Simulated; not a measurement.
Reactions of C2H5FGa2, SMILES `C=[C]([GaH2])[GaH][F]`.

Isolated molecules relaxed with PBE0-D4/def2-TZVP; ΔE leaves out vibrations. CCSD(T)/CBS adds triple-zeta CCSD(T) − MP2 to the extrapolated MP2 energy (def2 sets, frozen cores). This one scheme is used for every species. Double bonds are as drawn, so ΔE can hold a change between cis and trans. Functionals use def2-TZVPP. B3LYP here is the variant with VWN-RPA as its local correlation; programs differ in this. def2 core potentials past Kr. For Br, Ga, In, Se outer-core shells are correlated without core-valence functions, which leaves a few kJ/mol of doubt a bond. Scalar relativity is left out up to krypton. One conformer a species, not always the lowest. Close contacts that the SMILES don't draw, and that count in the energies: Ga···S 2.62 Å in `S[CH2][GaH2]`.

```csv
reaction,CCSD(T)/CBS(def2) (kJ/mol)
`C=[C]([GaH2])[GaH][F]` + `O/C=N/[SiH3]` → `O/[C]([GaH2])=N/[SiH3]` + `C=[CH][GaH][F]`,?
`C=[C]([GaH2])[GaH][F]` + `C[SeH]` → `C[Se][GaH2]` + `C=[CH][GaH][F]`,?
`C=[C]([GaH2])[GaH][F]` + `BF` → `F[BH][GaH][F]` + `C=[CH][GaH2]`,35
`C=[C]([GaH2])[GaH][F]` + `[Br][InH2]` → `[F][GaH][Br]` + `C=[C]([GaH2])[InH2]`,41
`C=[C]([GaH2])[GaH][F]` + `C#N` → `N#[C][GaH2]` + `C=[CH][GaH][F]`,-46
`C=[C]([GaH2])[GaH][F]` + `CCN` → `CC[NH][GaH2]` + `C=[CH][GaH][F]`,-56
`C=[C]([GaH2])[GaH][F]` + H₂S → `[F][GaH][SH]` + `C=[CH][GaH2]`,-86
`C=[C]([GaH2])[GaH][F]` + CH₃SH → `S[CH2][GaH2]` + `C=[CH][GaH][F]`,1
```

Q: Fill in the missing values. (Estimate.)

A: The calculation gave: `C=[C]([GaH2])[GaH][F]` + `O/C=N/[SiH3]` → `O/[C]([GaH2])=N/[SiH3]` + `C=[CH][GaH][F]`: +0.6 kJ/mol; `C=[C]([GaH2])[GaH][F]` + `C[SeH]` → `C[Se][GaH2]` + `C=[CH][GaH][F]`: -111.3 kJ/mol.

Largest T1 diagnostic: 0.015, for `O/[C]([GaH2])=N/[SiH3]`.

Wall times of runs on species here (3 to 12 atoms): PBE0-D4/def2-TZVPP single point (20 runs), 0.25 to 7.5 s each on 2 to 4 threads; PBE0-D4/def2-TZVP vibrational analysis (19 runs), 2.1 s to 6.4 min each on 2 to 4 threads, plus one NVIDIA H100 GPU for one of the runs. They ran on various AMD EPYC, Arm Neoverse and Intel Xeon processors (where recorded). Some hosts and some GPUs were shared, so the times are rough. The program was a development build.
